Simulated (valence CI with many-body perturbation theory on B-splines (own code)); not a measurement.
# From CI to CI+MBPT in Rn⁵⁵⁺

Calculated by configuration interaction combined with many-body perturbation theory (CI+MBPT): three valence electrons over a frozen Dirac-Fock core [Ar] 3d10, radial functions for each j: 11 s, 11 p, 9 d, 7 f, 5 g, 2 h, 1 i, with the one-electron correlation potential Σ1 (screened to all orders), the two-electron term Σ2, the three-electron term Σ3, Breit, model QED; selected single and double excitations, second order for the rest (own B-spline code, finite nucleus).

The last digits are not significant, and no measured levels were compared; by estimate large intervals hold to a few tenths of a per cent, small ones and those within an open d or f shell to about a per cent.

Each rung adds one term. CI alone is the Dirac-Coulomb CI over the frozen core; QED comes last and gives the full result, which names the levels. Energies are above (4s^2 4p1/2) J=1/2 on the same rung, in eV.

Levels are named by their leading jj configuration (3d3/2^4 stands for four electrons in 3d with j = 3/2), which in mixed levels can hold well under half, so a name can repeat and another be missing. Letters in brackets count levels of one name in rising energy.

| Level | CI alone | + Σ1 | + Σ2 | + Σ3 | + Breit | Full |
| --- | --- | --- | --- | --- | --- | --- |
| (4s 4p1/2^2) J=1/2 | 129.99 | 129.83 | 129.83 | 129.84 | 131.80 | 129.46 |
| (4s^2 4p3/2) J=3/2 | 221.10 | 221.50 | 221.68 | 221.68 | 219.28 | 219.44 |
| (4s 4p1/2 4p3/2) J=3/2 [a] | 333.21 | 333.44 | 334.14 | 334.16 | 333.70 | 331.54 |
| (4s 4p1/2 4p3/2) J=5/2 | 344.43 | 344.66 | 345.06 | 345.07 | 344.46 | 342.31 |
| (4s 4p1/2 4p3/2) J=3/2 [b] | 359.56 | 359.79 | 359.63 | 359.64 | 359.04 | 356.94 |
| (4s 4p1/2 4p3/2) J=1/2 | 362.28 | 362.52 | 361.93 | 361.93 | 361.48 | 359.31 |
| (4s^2 4d3/2) J=3/2 | 428.71 | 428.80 | 428.02 | 428.03 | 425.21 | 424.76 |
| (4s^2 4d5/2) J=5/2 | 472.71 | 472.95 | 472.43 | 472.44 | 468.68 | 468.39 |
| (4p1/2^2 4p3/2) J=3/2 | 489.09 | 489.15 | 488.82 | 488.84 | 490.16 | 485.76 |
| (4s 4p1/2 4d3/2) J=3/2 [a] | 530.03 | 529.94 | 530.43 | 530.46 | 529.52 | 526.82 |
| (4s 4p1/2 4d3/2) J=5/2 | 540.30 | 540.21 | 540.46 | 540.48 | 539.39 | 536.70 |
| (4s 4p1/2 4d3/2) J=1/2 | 557.17 | 557.08 | 556.41 | 556.42 | 555.49 | 552.79 |
| (4s 4p1/2 4d3/2) J=3/2 [b] | 559.66 | 559.59 | 558.92 | 558.93 | 557.97 | 555.24 |
| (4s 4p3/2^2) J=5/2 | 561.72 | 562.35 | 562.86 | 562.87 | 559.94 | 557.96 |
| (4s 4p3/2^2) J=1/2 | 582.59 | 583.22 | 583.23 | 583.23 | 580.43 | 578.43 |
| (4s 4p3/2^2) J=3/2 | 587.27 | 587.90 | 587.36 | 587.36 | 584.48 | 582.48 |
| (4s 4p1/2 4d5/2) J=5/2 [a] | 587.07 | 587.13 | 587.09 | 587.11 | 585.28 | 582.70 |
| (4s 4p1/2 4d5/2) J=7/2 | 595.04 | 595.11 | 594.92 | 594.94 | 592.90 | 590.34 |
| (4s 4p1/2 4d5/2) J=5/2 [b] | 602.49 | 602.56 | 602.24 | 602.24 | 600.35 | 597.76 |

Problem. How does the ionisation energy move along the ladder, and which term matters most?

Solution. CI alone 3514.8, + Σ1 3517.0, + Σ2 3517.0, + Σ3 3517.0, + Breit 3511.6, + QED 3511.5 eV. The largest step is Breit, -5.3 eV. NIST lists 3510 ± 5 eV (theoretical).

The run behind this took 96 s (wall time) on one thread of Arm Neoverse V2. The host was shared with other jobs.
